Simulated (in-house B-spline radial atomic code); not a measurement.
Orbital energies and mean radii along the 7-electron series, configuration [He] 2s2 2p3. The effective charge is n√(-2ε), a non-relativistic measure. Computed with a B-spline radial code for spherical atoms: non-relativistic Hartree-Fock, average of the configuration, point nuclei.

For ions that NIST doesn't list, the configuration is carried over from the isoelectronic series.

This level leaves out relativity, spin-orbit splitting included, which matters for heavy ions.

```
   ion    Z  energy of 2p (Eh)  mean radius of 2p (bohr)  energy of 1s (Eh)  mean radius of 1s (bohr)  energy of 2s (Eh)  mean radius of 2s (bohr)  effective charge of 2p
Fl107+  114           -1499.69                  0.045091           -6304.21                   0.01322           -1513.21                  0.053765                  109.53
Mc108+  115                  ?                         ?                  ?                         ?                  ?                         ?                       ?
Lv109+  116                  ?                         ?                  ?                         ?                  ?                         ?                       ?
Ts110+  117           -1582.98                  0.043903           -6645.53                   0.01288           -1596.86                  0.052357                  112.53
Og111+  118           -1611.24                  0.043521           -6761.31                   0.01277           -1625.25                  0.051904                  113.53
```

Problem. Fill in the row of Mc108+.

Solution. energy of 2p (Eh): -1527.2; mean radius of 2p (bohr): 0.044688; energy of 1s (Eh): -6416.99; mean radius of 1s (bohr): 0.013105; energy of 2s (Eh): -1540.84; mean radius of 2s (bohr): 0.053287; effective charge of 2p: 110.53.

Problem. Fill in the row of Lv109+.

Solution. energy of 2p (Eh): -1554.96; mean radius of 2p (bohr): 0.044292; energy of 1s (Eh): -6530.76; mean radius of 1s (bohr): 0.012991; energy of 2s (Eh): -1568.73; mean radius of 2s (bohr): 0.052818; effective charge of 2p: 111.53.

Problem. How does the screening of 2p change?

Solution. Z less the effective charge goes from 4.47 at Z = 114 to 4.47 at Z = 118.

Run times: 5 timed runs behind this took 0.02 to 0.04 s of wall time each (median 0.02 s), on one thread (processor not recorded).
